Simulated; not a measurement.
Q: All-electron atom: Po XII in [Xe] 4f14 5d5 (the NIST ground configuration). Method: Dirac Kohn-Sham, PBE, spin-unpolarised, spherical densities, point nucleus; open shells are shared between the two j in proportion to 2j + 1; computed with a radial shooting solver on a logarithmic mesh with Libxc functionals. Some entries of the table are withheld. Estimate them.

| orbital | occ. | eigenvalue (eV) | r(max) (bohr) |
|---|---|---|---|
| 1s1/2 | 2 | -93305.27 | 0.009468 |
| 2s1/2 | 2 | -16979.79 | (1) |
| 2p1/2 | 2 | -16326.01 | 0.04041 |
| 2p3/2 | 4 | -13868.83 | 0.04836 |
| 3s1/2 | 2 | -4262.351 | 0.1561 |
| 3p1/2 | 2 | (2) | (3) |
| 3p3/2 | 4 | (4) | (5) |
| 3d3/2 | 4 | -2934.781 | 0.1249 |
| 3d5/2 | 6 | -2818.159 | 0.1293 |
| 4s1/2 | 2 | -1133.603 | 0.3499 |
| 4p1/2 | 2 | -1004.769 | (6) |
| 4p3/2 | 4 | -867.4689 | (7) |
| 4d3/2 | 4 | -658.6626 | 0.3693 |
| 4d5/2 | 6 | -632.9958 | 0.3789 |
| 4f5/2 | 6 | -361.2230 | 0.3317 |
| 4f7/2 | 8 | -355.1713 | 0.3361 |
| 5s1/2 | 2 | -349.7829 | 0.7470 |
| 5p1/2 | 2 | -303.0136 | 0.7764 |
| 5p3/2 | 4 | -273.1535 | 0.8450 |
| 5d3/2 | 2 | -203.4161 | 0.9318 |
| 5d5/2 | 3 | -198.7831 | 0.9537 |
| 6s1/2 | 0 | -156.0650 | 1.508 |
| 6p1/2 | 0 | -139.1195 | 1.610 |
| 6p3/2 | 0 | -130.3331 | 1.725 |

A: 
(1) 2s1/2 r(max) (bohr): 0.05545
(2) 3p1/2 eigenvalue (eV): -3967.336
(3) 3p1/2 r(max) (bohr): 0.1452
(4) 3p3/2 eigenvalue (eV): -3415.044
(5) 3p3/2 r(max) (bohr): 0.1612
(6) 4p1/2 r(max) (bohr): 0.3470
(7) 4p3/2 r(max) (bohr): 0.3791

Run time: the run behind this took 0.25 s (wall time) on one thread (processor not recorded).
